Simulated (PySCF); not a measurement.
Record of a relaxation.

C₃H₈F₃PSi₂.
Atom-mapped SMILES: `[F:1][C:2]([F:3])([F:4])[C@@H:5]1[C@H:6]([SiH3:7])[P:8]1[SiH3:9]` (hydrogens: H10 on C5; H11 on C6; H12, H13, H14 on Si7; H15, H16, H17 on Si9)

Computed by this run: PBE0-D3(BJ)/def2-SVP geometry optimisation, gas phase (PySCF 2.14.0); density fitting, grid level 1; the optimiser is geomeTRIC in internal coordinates, started from a GFN2-xTB structure with every atom displaced at random (about 0.01 Å). 5 of its 12 geometries are shown. The frame can shift and turn from step to step; on so coarse a grid that alone can change the energy by a few meV, and forces under 0.02 eV/Å are noise.

Step 0: E = -36397.9591 eV, largest atomic force 1.146 eV/Å
```
atom  x, y, z in Å  |  force x, y, z in eV/Å
F1     -2.515    1.134   -0.618   -0.179   0.118  -0.425
C2     -1.466    1.397    0.156   -0.066   1.079   0.159
F3     -1.835    1.043    1.391    0.290  -0.151   0.058
F4     -1.286    2.741    0.169   -0.143  -0.727  -0.100
C5     -0.232    0.715   -0.346   -0.220  -0.223   1.103
C6     -0.092   -0.760   -0.178   -0.290   0.160   0.366
Si7    -1.452   -1.852    0.574    0.321   0.458  -0.576
P8      1.024    0.238    0.944   -0.453   0.021   0.543
Si9     2.865    0.422   -0.293   -0.447  -0.352  -0.544
H10     0.105    1.178   -1.253    0.276   0.265  -0.793
H11     0.422   -1.237   -0.999    0.179  -0.344  -0.522
H12    -0.984   -3.219    0.370    0.114  -0.657  -0.016
H13    -1.655   -1.563    1.985   -0.082   0.052   0.651
H14    -2.702   -1.612   -0.184   -0.215  -0.068  -0.072
H15     3.242    1.818   -0.373    0.324   0.887   0.046
H16     3.901   -0.367    0.347    0.651  -0.391   0.330
H17     2.644   -0.066   -1.679   -0.060  -0.126  -0.208
```

Step 3: E = -36398.1323 eV, largest atomic force 0.059 eV/Å
```
atom  x, y, z in Å  |  force x, y, z in eV/Å
F1     -2.466    1.242   -0.860    0.014   0.033   0.011
C2     -1.529    1.418    0.082   -0.004  -0.005  -0.020
F3     -2.028    0.934    1.227   -0.003   0.005  -0.003
F4     -1.354    2.729    0.232   -0.032  -0.013   0.010
C5     -0.251    0.738   -0.309   -0.018  -0.041   0.039
C6     -0.095   -0.743   -0.168    0.019   0.015  -0.031
Si7    -1.361   -1.931    0.580    0.014  -0.011   0.028
P8      0.962    0.259    1.021   -0.003   0.034   0.010
Si9     2.827    0.508   -0.254   -0.002  -0.015   0.001
H10     0.142    1.185   -1.229    0.017   0.010  -0.033
H11     0.435   -1.207   -1.009    0.001  -0.008  -0.010
H12    -0.800   -3.299    0.368   -0.006  -0.011   0.008
H13    -1.551   -1.699    2.039   -0.003   0.003  -0.008
H14    -2.670   -1.826   -0.130    0.003  -0.002  -0.002
H15     3.250    1.941   -0.250    0.003   0.006   0.012
H16     3.929   -0.323    0.316    0.005  -0.009  -0.010
H17     2.541    0.076   -1.659   -0.004   0.010  -0.003
```

Step 6: E = -36398.1374 eV, largest atomic force 0.152 eV/Å
```
atom  x, y, z in Å  |  force x, y, z in eV/Å
F1     -2.464    1.271   -0.939   -0.055  -0.025  -0.074
C2     -1.570    1.390    0.046    0.075   0.113   0.068
F3     -2.116    0.851    1.143   -0.011  -0.010   0.024
F4     -1.403    2.694    0.274   -0.006  -0.085  -0.021
C5     -0.274    0.729   -0.322    0.030  -0.014  -0.008
C6     -0.080   -0.746   -0.174   -0.019   0.005   0.047
Si7    -1.299   -1.957    0.618    0.009  -0.014  -0.025
P8      0.942    0.288    1.019   -0.004   0.015  -0.028
Si9     2.806    0.562   -0.252   -0.008   0.012  -0.011
H10     0.124    1.179   -1.239   -0.014   0.002   0.007
H11     0.462   -1.207   -1.010   -0.006   0.001  -0.004
H12    -0.681   -3.310    0.467    0.002   0.005   0.004
H13    -1.503   -1.673    2.065   -0.003   0.002   0.004
H14    -2.609   -1.941   -0.098    0.000  -0.003  -0.001
H15     3.310    1.960   -0.102    0.013  -0.006   0.004
H16     3.868   -0.389    0.191   -0.008  -0.001   0.013
H17     2.468    0.301   -1.688    0.003   0.002   0.003
```

Step 8: E = -36398.1387 eV, largest atomic force 0.095 eV/Å
```
atom  x, y, z in Å  |  force x, y, z in eV/Å
F1     -2.483    1.237   -0.976    0.016   0.000   0.018
C2     -1.602    1.376    0.022   -0.042  -0.084  -0.015
F3     -2.153    0.828    1.113    0.013   0.013  -0.011
F4     -1.461    2.679    0.248    0.012   0.049  -0.004
C5     -0.293    0.734   -0.333    0.003   0.027  -0.025
C6     -0.072   -0.735   -0.168   -0.004  -0.017   0.030
Si7    -1.260   -1.970    0.632   -0.013   0.006  -0.007
P8      0.926    0.334    1.016    0.006  -0.003  -0.006
Si9     2.801    0.590   -0.241    0.002   0.000   0.009
H10     0.098    1.180   -1.255   -0.001  -0.001   0.007
H11     0.480   -1.194   -0.999    0.004   0.007   0.003
H12    -0.598   -3.304    0.515    0.007   0.001  -0.001
H13    -1.494   -1.665    2.070   -0.002   0.000   0.000
H14    -2.561   -2.011   -0.101    0.003  -0.001  -0.001
H15     3.373    1.955   -0.037   -0.004  -0.001  -0.001
H16     3.815   -0.424    0.179   -0.003   0.000   0.003
H17     2.464    0.392   -1.687    0.002   0.003   0.001
```

Step 11: E = -36398.1389 eV, largest atomic force under 0.02 eV/Å
```
atom  x, y, z in Å  |  force x, y, z in eV/Å
F1     -2.501    1.166   -1.007    0.005  -0.001   0.004
C2     -1.624    1.355   -0.013   -0.007   0.003  -0.012
F3     -2.164    0.831    1.094    0.000   0.002   0.002
F4     -1.508    2.669    0.171   -0.004  -0.003  -0.004
C5     -0.300    0.732   -0.347   -0.005  -0.004   0.001
C6     -0.058   -0.731   -0.152    0.009   0.004  -0.013
Si7    -1.243   -1.976    0.634    0.002  -0.002   0.004
P8      0.908    0.374    1.024   -0.007  -0.001   0.011
Si9     2.800    0.618   -0.209    0.002  -0.002   0.002
H10     0.092    1.170   -1.272    0.005   0.004  -0.002
H11     0.514   -1.191   -0.969    0.002  -0.004   0.002
H12    -0.550   -3.297    0.552   -0.002  -0.002   0.002
H13    -1.525   -1.658    2.060    0.001   0.001   0.000
H14    -2.521   -2.052   -0.137    0.000   0.000   0.000
H15     3.391    1.971    0.015   -0.003   0.004   0.002
H16     3.789   -0.418    0.216    0.003   0.003  -0.001
H17     2.481    0.439   -1.662    0.000  -0.001   0.002
```

Task: Summarise the path.

Result: The energy falls by 0.1798 eV from step 0 to step 11; nine tenths of that is first reached at step 2. It falls at every step. The largest force goes from 1.146 to under 0.02 eV/Å. Among the bonds Si9–H15 changes most, from 1.448 to 1.494 Å; the atoms move by 0.243 Å rms after alignment.

What follows is the cost of the whole optimisation. Hardware: one thread of an Arm Neoverse V2, on a shared host. Cost: 3.3 min wall, 0.87 GiB resident at most.
